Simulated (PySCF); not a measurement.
## Removing the step error of a finite difference

System: C$_{5}$H$_{14}$AlN, singlet, at a GFN2-xTB geometry (such geometries of metal compounds can be far from the true shape), atoms displaced at random by about 0.03 Å a coordinate. Level: HF/STO-3G, gradient in PySCF. Sums are taken with unrounded values, so a last digit can differ.

Central differences of the energy along x of atom 4 gave a gradient component of 0.031345 Eh/bohr at step 0.05 and 0.036768 Eh/bohr at step 0.2 (atomic units).

Question: Extrapolate to zero step.

Answer: The leading error of a symmetric difference goes as h², so A(h) = A0 + c h². Then c = (0.036768 - (0.031345))/(0.2² - 0.05²) = 0.145 (atomic units) and A0 = 0.031345 - c × 0.05² = 0.030984 Eh/bohr. The analytic value from the same program and level is 0.030985 Eh/bohr: the smaller step missed it by 0.000360, the extrapolation by -0.000001.
